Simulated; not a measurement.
Consider the formal exchange of groups at a Ge–B bond: `[BH2][GeH2][CH3]` + `C=C(O)F` → `C=[C](F)[GeH2][CH3]` + `BO`.

Calculated with an electronic-structure code (gas phase, PBE0-D4/def2-TZVP geometries, no zero-point term in ΔE). CBS: MP2 limit from def2 TZ/QZ plus the TZ coupled-cluster correction, frozen cores. This one scheme is used for every species. DFT in def2-TZVPP. For Ge outer-core shells are correlated without core-valence functions, which leaves a few kJ/mol of doubt a bond. Scalar relativity is left out up to krypton. One conformer a species, not always the lowest.

```csv
level,ΔE (kJ/mol)
PBE,-172.5
r2SCAN,-176.3
PBE0,-171.3
MP2/def2-TZVPP,-197.1
CCSD/def2-TZVPP,-187.2
MP2/def2-QZVPP,-197.1
SCS-MP2/def2-QZVPP,-195.4
MP2/CBS(def2),-196.6
```

**Question.** What does CCSD(T)/CBS give? (An estimate is asked.)

**Answer.** Computed: -189.3 kJ/mol. The listed levels differ from it by 16.8, 13.0, 18.0, -7.8, 2.1, -7.8, -6.1, -7.3 kJ/mol.

Largest T1 diagnostic among the species: 0.014.

In def2-TZVPP, CCSD(T) changes the Hartree–Fock value by −12.0 kJ/mol (the triples alone add −2.6 kJ/mol) and MP2 changes it by −19.2 kJ/mol. The D4 term adds −4.2 kJ/mol with B3LYP and −2.5 kJ/mol with PBE0; it sums over pairs of atoms, weighted by their polarisabilities, and B3LYP, whose exchange is more repulsive, gets the larger term.

B3LYP here is the variant with VWN-RPA as its local correlation; programs differ in this.

CCSD(T)/CBS has its own doubt, a few kJ/mol and more with outer-core shells, so smaller differences from it don't rank the levels.

Wall-clock times of runs on species here (5 to 12 atoms): PBE0-D4/def2-TZVPP single point (4 runs), 0.65 to 4 s each on 2 to 4 threads; PBE0-D4/def2-TZVP vibrational analysis (3 runs), 13 s to 1.8 min each on 2 threads. They ran on various Arm Neoverse and Intel Xeon processors (where recorded). Some hosts were shared with other jobs. The program was a development build.
